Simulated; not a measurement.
Consider the formal exchange of groups at a Zr–F bond: `[F][Zr]([SeH])([SeH])[SeH]` + `N=C(N)[SeH]` → `[SeH][Zr]([SeH])([SeH])[SeH]` + `N=C(N)F`.

Gas-phase electronic energies from the program, PBE0-D4/def2-TZVP geometries. CCSD(T)/CBS is the MP2 limit (def2-TZVPP, def2-QZVPP) plus CCSD(T) − MP2 in def2-TZVPP, frozen cores. Functionals use def2-TZVPP. Elements past krypton have def2 core potentials. For Se, Zr outer-core shells are correlated without core-valence functions, which leaves a few kJ/mol of doubt a bond. Scalar relativity is left out up to krypton. Each species was taken in one conformer, which may not be the lowest.

| level | ΔE (kJ/mol) |
| --- | --- |
| BHLYP-D4 | 62.2 |
| SCS-MP2/def2-TZVPP | 64.8 |

Q: What does CCSD(T)/CBS give? (An estimate is asked.)

A: The calculation gave: +68.7 kJ/mol. The listed levels differ from it by -6.5, -3.9 kJ/mol.

Q: What do rigid-rotor, harmonic-oscillator terms from PBE0-D4/def2-TZVP frequencies (298.15 K, 1 bar) make of the CCSD(T)/CBS value? (Estimate.)

A: The calculation gave: ΔZPE = -1.3 kJ/mol, ΔH = +68.9 kJ/mol, ΔS = 11 J/(mol·K), ΔG = +65.6 kJ/mol. Modes under 50 cm⁻¹ make the entropy rough.

Largest T1 diagnostic among the species: 0.015.

From PBE to PBE0 (25 % exact exchange), in def2-TZVPP and without D4, ΔE moves by −10.2 kJ/mol. Leaving LDA and LC-ωPBE aside and taking each functional with its dispersion term where it has one, the values, not all of them listed here, spread over 25.4 kJ/mol, from PBE-QIDH to BLYP-D4. LDA lies −12.0 kJ/mol from PBE without D4.

CCSD(T)/CBS has its own doubt, a few kJ/mol and more with outer-core shells, so smaller differences from it don't rank the levels.

Wall times of runs on species here (7 to 9 atoms): BLYP-D4/def2-TZVPP single point (4 runs), 1.6 to 3.6 s each on 2 to 4 threads, plus one NVIDIA H100 GPU for 2 of the runs; PBE0-D4/def2-TZVP vibrational analysis (4 runs), 57 s to 3.7 min each on 2 to 4 threads, plus one NVIDIA H100 GPU for 2 of the runs. They ran on AMD EPYC 7R13 or Arm Neoverse V1. The hosts and some GPUs were shared, so the times are rough. The program was a development build.
